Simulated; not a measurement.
InMe2(OH) (C2H7InO). Total charge 0; singlet. Geometry PBE-D4/def2-SVP, basis def2-TZVP.

```
run  HOMO (eV)  LUMO (eV)
  A      -6.17      -1.47
  B      -6.47      -1.21
  C      -7.23      -1.06
  D      -7.45      -0.77
  E      -6.08      -1.36
```

In the def2 sets In takes a core potential; there is no spin–orbit coupling. B3LYP takes the VWN-RPA correlation.

Question: The runs used B3LYP, PBE, PBE0, r2SCAN, revPBE. Estimate which is which.

Answer: A PBE (0 % exact exchange); B r2SCAN (0 % exact exchange); C B3LYP (20 % exact exchange); D PBE0 (25 % exact exchange); E revPBE (0 % exact exchange). Exact exchange lowers occupied and raises empty levels; among semilocal functionals meta-GGAs tend to open the gap a little, and such runs are hard to tell apart. The gap grows from 4.70 eV (PBE) to 6.68 eV (PBE0).

Cost: 5 timed runs behind this (inputs of 11 atoms) took 2.3 to 4.1 s of wall time each (median 3.6 s), on 2 threads of Intel Xeon Platinum 8488C. Of these: PBE-D4/def2-TZVP single point, 3.5 s. The hosts were shared, so the times are rough. The program was a development build.
